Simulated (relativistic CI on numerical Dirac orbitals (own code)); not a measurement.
**Line list: Electric-dipole lines, Bk⁷⁶⁺**

Computed by Dirac-Coulomb-Breit CI, orbitals from a KLI potential per configuration, model QED (radiative potential, 1s self-energy scaled to tabulated hydrogen-like ionisation energies), unscaled Slater integrals (own radial code, finite nucleus).

Configurations in the expansion (outside the closed core [Ne]): 3s2 3p6 3d3, 3s2 3p5 3d4, 3s 3p6 3d4, 3s2 3p6 3d2 4s, 3s2 3p6 3d2 4p, 3s2 3p6 3d2 4d, 3s2 3p5 3d3 4s, 3s2 3p6 3d2 4f, 3s2 3p5 3d3 4p, 3s2 3p6 3d 4s 4p, 3s 3p6 3d3 4s, 3s2 3p6 3d2 5s, 3s 3p6 3d3 4p, 3s2 3p6 3d2 5p, 3p6 3d4 4p, 3s2 3p6 3d 4p 4d, 3s2 3p6 3d2 5d, 3s2 3p6 3d2 5f, 3s 3p6 3d2 4s 4p, 3p6 3d5, 3p5 3d6, 3p5 3d5 4s, 3s2 3p6 3d 4s2, 3s2 3p6 4s2 4p, 3s2 3p6 4s2 4d, 3p6 3d4 4s, 3p5 3d4 4s2, 3s2 3p6 3d 4s 4d, 3s2 3p6 4s 4p 4d, 3s2 3p6 4s 4d2, 3s2 3p5 3d 4s2 4d, 3s2 3p6 3d 4p2, 3s2 3p6 4s 4p2, 3s2 3p6 4p3, 3s2 3p6 4p2 4d, 3s2 3p5 3d 4s 4p2, 3s 3p6 3d2 4s2, 3s 3p6 3d 4s2 4p, 3s 3p6 3d 4s2 4d. Double excitations out of closed p, d and f shells are left out; levels of such configurations are missing from the list, as are those of other unlisted configurations, and high levels can miss mixing partners. These lack a partner that the ground configuration has and come out too high: 3s2 3p5 3d3 4p.

| λ vac (nm) | Lower | Upper | A (s⁻¹) | gf | Branching (%) |
| --- | --- | --- | --- | --- | --- |
| 0.29440 | 3s2 3p6 3d3 2H_9/2 [4] | 3s2 3p5 3d3 4s 2H°_9/2 [341] | 6.15e+13 | 7.99e-01 | 71.5 |
| 0.29522 | 3s2 3p6 3d3 2D_3/2 [1] | 3s2 3p5 3d3 4s 2F°_5/2 [285] | 1.13e+14 | 8.82e-01 | 98.6 |
| 0.29572 | 3s2 3p6 3d3 2D_5/2 [7] | 3s2 3p5 3d3 4s 2F°_7/2 [344] | 7.96e+13 | 8.35e-01 | 87.8 |
| 0.29575 | 3s2 3p6 3d3 4F_5/2 [2] | 3s2 3p5 3d3 4s 4G°_7/2 [312] | 8.94e+13 | 9.38e-01 | 89.7 |
| 0.29592 | 3s2 3p6 3d3 2H_9/2 [4] | 3s2 3p5 3d3 4s 2H°_11/2 [323] | 9.55e+13 | 1.50e+00 | 99.7 |
| 0.29600 | 3s2 3p6 3d3 2G_7/2 [5] | 3s2 3p5 3d3 4s 2G°_9/2 [324] | 5.59e+13 | 7.35e-01 | 59.1 |
| 0.69189 | 3s2 3p6 3d3 4F_5/2 [2] | 3s2 3p5 3d4 4D°_3/2 [143] | 1.85e+13 | 5.30e-01 | 28.9 |
| 0.69192 | 3s2 3p6 3d3 2G_7/2 [5] | 3s2 3p5 3d4 2D°_5/2 [145] | 2.68e+13 | 1.15e+00 | 40.3 |
| 0.69504 | 3s2 3p6 3d3 2H_9/2 [4] | 3s2 3p5 3d4 2F°_7/2 [144] | 4.21e+13 | 2.44e+00 | 64.7 |
| 0.69523 | 3s2 3p6 3d3 4P_3/2 [3] | 3s2 3p5 3d4 4D°_3/2 [143] | 1.96e+13 | 5.68e-01 | 30.7 |
| 0.69695 | 3s2 3p6 3d3 4F_9/2 [10] | 3s2 3p5 3d4 4D°_7/2 [165] | 2.13e+13 | 1.24e+00 | 41.4 |
| 0.69804 | 3s2 3p6 3d3 4F_7/2 [9] | 3s2 3p5 3d4 2F°_5/2 [161] | 2.91e+13 | 1.28e+00 | 62.4 |
| 0.69815 | 3s2 3p6 3d3 4F_7/2 [9] | 3s2 3p5 3d4 2G°_9/2 [160] | 1.42e+13 | 1.04e+00 | 32.9 |
| 0.69931 | 3s2 3p6 3d3 2H_11/2 [12] | 3s2 3p5 3d4 2G°_9/2 [166] | 3.58e+13 | 2.62e+00 | 96.7 |
| 0.69943 | 3s2 3p6 3d3 4F_9/2 [10] | 3s2 3p5 3d4 2H°_11/2 [162] | 1.25e+13 | 1.10e+00 | 23.8 |
| 0.70068 | 3s2 3p6 3d3 4F_9/2 [10] | 3s2 3p5 3d4 2G°_9/2 [160] | 1.75e+13 | 1.29e+00 | 40.5 |
| 0.70221 | 3s2 3p6 3d3 2F_7/2 [15] | 3s2 3p5 3d4 2F°_7/2 [168] | 3.19e+13 | 1.89e+00 | 66.4 |
| 0.70232 | 3s2 3p6 3d3 2D_3/2 [17] | 3s2 3p5 3d4 2D°_3/2 [175] | 4.72e+13 | 1.40e+00 | 93.0 |
| 0.70244 | 3s2 3p6 3d3 4P_5/2 [14] | 3s2 3p5 3d4 4D°_7/2 [165] | 2.70e+13 | 1.60e+00 | 52.6 |
| 0.70416 | 3s2 3p6 3d3 2D_3/2 [1] | 3s2 3p5 3d4 4D°_1/2 [137] | 5.68e+13 | 8.45e-01 | 99.9 |
| 0.70422 | 3s2 3p6 3d3 2H_11/2 [12] | 3s2 3p5 3d4 2H°_11/2 [162] | 4.01e+13 | 3.58e+00 | 76.2 |
| 0.70465 | 3s2 3p6 3d3 4F_9/2 [10] | 3s2 3p5 3d4 4D°_7/2 [159] | 2.03e+13 | 1.21e+00 | 60.2 |
| 0.70734 | 3s2 3p6 3d3 2D_5/2 [7] | 3s2 3p5 3d4 2D°_5/2 [145] | 2.95e+13 | 1.33e+00 | 44.4 |
| 0.70765 | 3s2 3p6 3d3 2G_9/2 [33] | 3s2 3p5 3d4 2H°_11/2 [195] | 3.10e+13 | 2.79e+00 | 99.8 |
| 0.70866 | 3s2 3p6 3d3 4F_5/2 [2] | 3s2 3p5 3d4 2G°_7/2 [142] | 9.38e+12 | 5.65e-01 | 34.6 |
| 0.71436 | 3s2 3p6 3d3 2G_7/2 [5] | 3s2 3p5 3d4 2G°_7/2 [142] | 1.57e+13 | 9.63e-01 | 58.1 |
| 0.71461 | 3s2 3p6 3d3 4F_5/2 [2] | 3s2 3p5 3d4 4D°_3/2 [139] | 2.09e+13 | 6.40e-01 | 73.2 |
| 0.71584 | 3s2 3p6 3d3 2H_9/2 [4] | 3s2 3p5 3d4 2H°_9/2 [140] | 2.21e+13 | 1.70e+00 | 83.1 |
| 0.74303 | 3s2 3p5 3d4 2K°_15/2 [43] | 3s 3p6 3d4 2I_13/2 [209] | 3.31e+13 | 3.84e+00 | 57.8 |
| 0.74410 | 3s2 3p5 3d4 2H°_11/2 [23] | 3s 3p6 3d4 2G_9/2 [172] | 3.45e+13 | 2.87e+00 | 60.0 |
| 0.74532 | 3s2 3p5 3d4 4I°_13/2 [41] | 3s 3p6 3d4 4H_11/2 [208] | 3.04e+13 | 3.04e+00 | 53.4 |
| 0.74532 | 3s2 3p5 3d4 2P°_3/2 [8] | 3s 3p6 3d4 4P_1/2 [146] | 5.69e+13 | 9.48e-01 | 98.8 |
| 1.6557 | 3s2 3p6 3d3 2H_11/2 [12] | 3s2 3p5 3d4 2G°_9/2 [121] | 5.08e+12 | 2.09e+00 | 94.6 |
| 1.6559 | 3s2 3p6 3d3 4F_5/2 [2] | 3s2 3p5 3d4 2D°_5/2 [72] | 2.93e+12 | 7.22e-01 | 75.3 |
| 1.6594 | 3s2 3p6 3d3 2H_9/2 [4] | 3s2 3p5 3d4 2F°_7/2 [79] | 2.43e+12 | 8.03e-01 | 96.2 |
| 1.6641 | 3s2 3p6 3d3 2D_3/2 [1] | 3s2 3p5 3d4 2D°_3/2 [32] | 5.11e+12 | 8.49e-01 | 99.3 |
| 1.6702 | 3s2 3p6 3d3 2G_7/2 [5] | 3s2 3p5 3d4 2F°_5/2 [77] | 4.10e+12 | 1.03e+00 | 87.4 |
| 1.6719 | 3s2 3p6 3d3 4F_5/2 [2] | 3s2 3p5 3d4 4D°_3/2 [69] | 3.69e+12 | 6.18e-01 | 84.0 |
| 1.6720 | 3s2 3p6 3d3 2H_9/2 [4] | 3s2 3p5 3d4 2H°_9/2 [76] | 4.84e+12 | 2.03e+00 | 86.7 |
| 1.6756 | 3s2 3p6 3d3 2D_5/2 [7] | 3s2 3p5 3d4 2D°_5/2 [83] | 4.96e+12 | 1.25e+00 | 89.3 |
| 1.6780 | 3s2 3p6 3d3 2G_7/2 [5] | 3s2 3p5 3d4 2G°_7/2 [75] | 4.06e+12 | 1.37e+00 | 75.1 |
| 1.6854 | 3s2 3p6 3d3 2D_3/2 [1] | 3s2 3p5 3d4 2F°_5/2 [31] | 4.56e+12 | 1.16e+00 | 99.1 |
| 1.6990 | 3s2 3p6 3d3 4F_9/2 [10] | 3s2 3p5 3d4 2H°_9/2 [109] | 3.82e+12 | 1.65e+00 | 88.9 |
| 1.7090 | 3s2 3p6 3d3 2H_11/2 [12] | 3s2 3p5 3d4 2H°_11/2 [112] | 3.81e+12 | 2.00e+00 | 92.3 |
| 1.7407 | 3s2 3p6 3d3 4F_5/2 [2] | 3s2 3p5 3d4 4G°_7/2 [58] | 1.40e+12 | 5.09e-01 | 89.8 |

Terms are leading LS components. Brackets give the number of a level in order of energy, since labels repeat. The list gives strong lines, with weight on those to low levels, without lines whose two gauges differ by over a factor of 2.5, among the lowest 400 of 3762 levels, so that lines to higher ones, which can be the strongest, are missing. Levels whose partners in the same complex of configurations lie outside the list can be far off, and so can their lines. Rates are taken at the computed energies, electric ones in the length gauge.

At this charge energies of transitions that change n are usually good to better than 1 %, and those within a shell (Δn = 0) to a few per cent.

LS names give the leading component of a level, which can be under half, so a name can repeat, a term be missing and a line seem to break the LS rules.

The run behind this took 3.3 s on one thread of Arm Neoverse V2. The host was shared with other jobs, which can slow a run.
